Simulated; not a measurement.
Someone proposes this structure and relaxes it. C2H7NSi, drawn as C=[Si](C)N.

```xyz
11

N     -1.1963    -1.4303    -0.2481
C      1.5482     0.1089    -0.5729
C     -0.8154     1.2667     0.9931
Si    -0.1804    -0.0067     0.1216
H     -0.8100    -2.2108    -0.8227
H     -2.1749    -1.4808     0.1103
H      1.9682    -0.9113    -0.6892
H      1.5155     0.6105    -1.5617
H      2.1872     0.6953     0.1189
H     -1.8295     1.2149     1.3647
H     -0.2128     2.1436     1.1860
```
Charge 0, spin multiplicity 1.

The numbers are results of PBE/def2-TZVP, restricted, not measurements.

After 16 energy evaluations the energy has fallen by 28.70 kJ/mol and the intended bonds are there. The end point (C1, close to Cs): minimum.

Final geometry:
Distances (Å): N1–Si4 1.711, N1–H5 1.013, N1–H6 1.013, C2–Si4 1.868, C2–H7 1.100, C2–H8 1.100, C2–H9 1.098, C3–Si4 1.708, C3–H10 1.090, C3–H11 1.090; angles (°): Si4–N1–H5 123.1, Si4–N1–H6 123.3, H5–N1–H6 113.2, Si4–C2–H7 111.5, Si4–C2–H8 111.4, Si4–C2–H9 109.4, H7–C2–H8 108.0, H7–C2–H9 108.2, H8–C2–H9 108.3, Si4–C3–H10 124.3, Si4–C3–H11 119.6, H10–C3–H11 116.1, N1–Si4–C2 110.3, N1–Si4–C3 124.5, C2–Si4–C3 125.2.

Another start of this set ends 8.99 kJ/mol lower at this level (C=C[SiH2]N; C1). Bonds are judged by distance (1.2 times the sum of covalent radii, 1.32 for bridging hydrogen, 1.5 where pieces are held stiffly; atoms across a flat four-ring of two O, N, S or halogen bridges, and doubly bridged s-block atoms, are not joined).
